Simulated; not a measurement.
Species: Hg3+. Configuration: [Xe] 4f14 5d9. All-electron calculation, non-relativistic Kohn-Sham, PBEsol, spin-polarised, spherical densities, point nucleus; open shells are filled with parallel spins first (spin-orbit coupling, left out, can overturn this in heavy ions); relativity is left out, which matters for an element this heavy. Program: a radial shooting solver on a logarithmic mesh with Libxc functionals.

Unscreened Slater integrals over Kohn-Sham orbitals (eV). They are taken over the spin-up orbitals.

\begin{tabular}{lr}
integral & value \\ \hline
F0(5d,5d) & 17.993 \\
F2(5d,5d) & 9.4261 \\
F4(5d,5d) & 6.2862 \\
F0(5d,5p) & 19.925 \\
F2(5d,5p) & 10.204 \\
G1(5d,5p) & 12.668 \\
G3(5d,5p) & 7.8729 \\
F0(5d,5s) & 20.454 \\
G2(5d,5s) & 9.3208 \\
F0(5p,5p) & 22.735 \\
F2(5p,5p) & 12.282 \\
F0(5p,5s) & 23.570 \\
G1(5p,5s) & 16.325 \\
F0(5s,5s) & 24.524 \\
\end{tabular}

Derived for the open shells (J is the average intra-shell exchange parameter used in DFT+U). 5d: Racah B = F2/49 - 5 F4/441 = 0.1211 eV, C = 35 F4/441 = 0.4989 eV, C/B = 4.12, F4/F2 = 0.667, J = (F2 + F4)/14 = 1.122 eV.

Cost: the run behind this took 0.24 s of wall time on one thread (processor not recorded).
